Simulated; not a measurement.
Exchange energies: the exact (Fock) value of the Kohn-Sham orbitals and density-functional approximations, in hartree. Species: Lr101+ [He]; C3+ [He] 2s1; Os3+ [Xe] 4f14 5d5. All-electron calculation, non-relativistic Kohn-Sham, exchange-only PBE, spin-polarised, spherical densities, point nucleus. Program: a radial shooting solver on a logarithmic mesh with Libxc functionals. Every spin shell is full or empty, so the densities are truly spherical. Functionals are evaluated on that one density, not self-consistently.

functional    Lr101+       C3+      Os3+
exact       -64.1402  -3.94063  -316.140
LDA          -55.019   -3.4162   -304.01
B88          -63.587   -3.9290   -316.56
PBE          -62.805   -3.8905   -315.25
PW86         -63.918   -3.9589   -315.19
OPTX         -63.756   -3.9351   -322.17
AM05         -57.077   -3.5314   -304.68
B86b         -63.413   -3.9261   -316.36
APBE         -63.789   -3.9522   -317.15
SCAN         -64.145   -3.9367   -316.50
MS2          -64.146   -3.9579   -314.23
TASK         -64.145   -3.8810   -310.42
MVS          -64.146   -3.9316   -316.53

Cost: 3 timed runs behind this needed 0.13 to 0.56 s of wall time each, on one thread (processor not recorded).
